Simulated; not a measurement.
Species: Cf90+. Configuration: [He] 2s2 2p4.

Calculated with a radial shooting solver on a logarithmic mesh with Libxc functionals: scalar-relativistic Kohn-Sham, PBE, spin-unpolarised, spherical densities, point nucleus.

Energy parts (Ry):
total: -37537.5942
kinetic: 49895.0501
electron-nucleus: -88702.6343
Hartree: 1601.7356
exchange-correlation: -331.7456

Orbitals (lengths in bohr, moments of r in powers of bohr):
| orbital | occ. | eigenvalue (Ry) | <r^4> | <r^2> |
|---|---|---|---|---|
| 1s | 2 | -10788.25 | 1.365e-07 | 0.0002161 |
| 2s | 2 | -2649.410 | 0.00001665 | 0.003088 |
| 2p | 4 | -2288.614 | 0.00001567 | 0.002820 |

The highest occupied level is 2p at -31138 eV. The density falls to 0.001 e/bohr^3 at r = 0.23 bohr. Summed over all electrons, <r^2> = 0.01789 bohr^2, which gives a Langevin (diamagnetic) susceptibility term of -0.0142 x 10^-6 cm^3/mol. For comparison, the ionisation energy in NIST's Atomic Spectra Database is 30000 eV (theoretical). In exact Kohn-Sham theory the highest level is minus the ionisation energy, but local and semilocal functionals leave it too shallow, through self-interaction and a potential that decays too fast; potentials with the right tail come closer.

Beside tabulated values, note that spin-unpolarised runs miss the spin-polarisation part of the exchange energy of open shells, and scalar-relativistic runs lack spin-orbit coupling.

The calculation behind this took 0.05 s of wall time on one thread (processor not recorded).
